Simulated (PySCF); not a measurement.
Isomers of C6H9NOS.

All values: PBE0/pcSseg-1 (PySCF) at GFN2-xTB geometries, gas phase, one conformer each.

(1) Rank by the lowest IAO charge on any atom, highest value first.
A. `[CH3:1][n:2]1[cH:3][cH:4][c:5]([S@@:6]([CH3:7])=[O:8])[cH:9]1` with C4–C5–S6–C7 75°
B. `[CH3:1][CH2:2][O:3][c:4]1[cH:5][cH:6][c:7]([NH2:8])[s:9]1` with C1–C2–O3–C4 -179°, C2–O3–C4–C5 -174°
C. `[N:1]#[C:2][C@@H:3]1[CH2:4][CH2:5][CH2:6][S@:7](=[O:8])[CH2:9]1` with C2–C3–C4–C5 177°, C3–C4–C5–C6 62°, C4–C5–C6–S7 -67°, C5–C6–S7–O8 169°
D. `[CH3:1][CH2:2][c:3]1[s:4][n:5][cH:6][c:7]1[O:8][CH3:9]` with C1–C2–C3–S4 93°, C6–C7–O8–C9 1°

(2) Rank by HOMO–LUMO gap, lowest first.
A. `[CH3:1][CH2:2][O:3][c:4]1[cH:5][cH:6][c:7]([NH2:8])[s:9]1` with C1–C2–O3–C4 -179°, C2–O3–C4–C5 -174°
B. `[CH3:1][n:2]1[cH:3][cH:4][c:5]([S@@:6]([CH3:7])=[O:8])[cH:9]1` with C4–C5–S6–C7 75°
C. `[CH3:1][CH2:2][c:3]1[s:4][n:5][cH:6][c:7]1[O:8][CH3:9]` with C1–C2–C3–S4 93°, C6–C7–O8–C9 1°
D. `[N:1]#[C:2][C@@H:3]1[CH2:4][CH2:5][CH2:6][S@:7](=[O:8])[CH2:9]1` with C2–C3–C4–C5 177°, C3–C4–C5–C6 62°, C4–C5–C6–S7 -67°, C5–C6–S7–O8 169°

(3) Rank by LUMO energy, highest first.
A. `[CH3:1][CH2:2][c:3]1[s:4][n:5][cH:6][c:7]1[O:8][CH3:9]` with C1–C2–C3–S4 93°, C6–C7–O8–C9 1°
B. `[N:1]#[C:2][C@@H:3]1[CH2:4][CH2:5][CH2:6][S@:7](=[O:8])[CH2:9]1` with C2–C3–C4–C5 177°, C3–C4–C5–C6 62°, C4–C5–C6–S7 -67°, C5–C6–S7–O8 169°
C. `[CH3:1][CH2:2][O:3][c:4]1[cH:5][cH:6][c:7]([NH2:8])[s:9]1` with C1–C2–O3–C4 -179°, C2–O3–C4–C5 -174°

## Answers

(1) D (-0.462 e), B (-0.516 e), C (-0.901 e), A (-0.919 e).

(2) A (5.45 eV), C (5.82 eV), B (6.70 eV), D (7.09 eV).

(3) C (0.39 eV), B (0.07 eV), A (-0.72 eV).

All values together:

```csv
SMILES,μ (D),HOMO (eV),LUMO (eV),lowest IAO charge (e),highest IAO charge (e),lowest Hirshfeld charge (e),highest Hirshfeld charge (e)
N#C[C@@H]1CCC[S@](=O)C1,4.28,-7.02,0.07,-0.901 (O),+1.086 (S),-0.364 (O),+0.339 (S)
CCc1sncc1OC,2.65,-6.53,-0.72,-0.462 (N),+0.503 (S),-0.208 (N),+0.162 (S)
CCOc1ccc(N)s1,1.84,-5.05,0.39,-0.516 (N),+0.272 (H),-0.211 (N),+0.133 (H)
Cn1ccc([S@@](C)=O)c1,4.70,-6.22,0.48,-0.919 (O),+1.128 (S),-0.373 (O),+0.334 (S)
```

Conformers: `[N:1]#[C:2][C@@H:3]1[CH2:4][CH2:5][CH2:6][S@:7](=[O:8])[CH2:9]1` with C2–C3–C4–C5 177°, C3–C4–C5–C6 62°, C4–C5–C6–S7 -67°, C5–C6–S7–O8 169°; `[CH3:1][CH2:2][c:3]1[s:4][n:5][cH:6][c:7]1[O:8][CH3:9]` with C1–C2–C3–S4 93°, C6–C7–O8–C9 1°; `[CH3:1][CH2:2][O:3][c:4]1[cH:5][cH:6][c:7]([NH2:8])[s:9]1` with C1–C2–O3–C4 -179°, C2–O3–C4–C5 -174°; `[CH3:1][n:2]1[cH:3][cH:4][c:5]([S@@:6]([CH3:7])=[O:8])[cH:9]1` with C4–C5–S6–C7 75°.

Cost: 4 timed runs behind this (PBE0/pcSseg-1 NMR shielding; inputs of 18 atoms) needed 36 to 81 s of wall time each, on one thread of various Arm Neoverse and Intel Xeon processors (where recorded). Some hosts were shared with other jobs, which can slow a run.
